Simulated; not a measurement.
The numbers below are computed, except where a source is named.
Spin polarisation of the 5f11 shell in Es. Start: [Rn] 5f(up 5.5, down 5.5) 7s2; electrons of 5f are moved from spin down to spin up, other shells keep equal spins. Level of theory: scalar-relativistic Kohn-Sham, PBE, spin-polarised, spherical densities, point nucleus (a radial shooting solver on a logarithmic mesh with Libxc functionals).

moment (Bohr magnetons)  E - E(0) (eV)  e(5f up) (eV)  e(5f down) (eV)  7s down minus up (eV)
0                                0.000         -4.529           -4.529                  0.000
0.75                            -0.079         -4.735           -4.314                  0.033
1.5                             -0.316         -4.932           -4.089                  0.066
2.25                            -0.712         -5.120           -3.854                  0.099
3                               -1.266         -5.298           -3.610                  0.133

At moment 3 the spin-polarisation energy is -1.266 eV and the 5f exchange splitting 1.688 eV, that is 0.563 eV per Bohr magneton; E = -I m^2/4 would give I = 0.562 eV.

Time and hardware: 5 timed runs behind this took 0.47 to 0.58 s of wall time each (median 0.55 s), on one thread (processor not recorded).
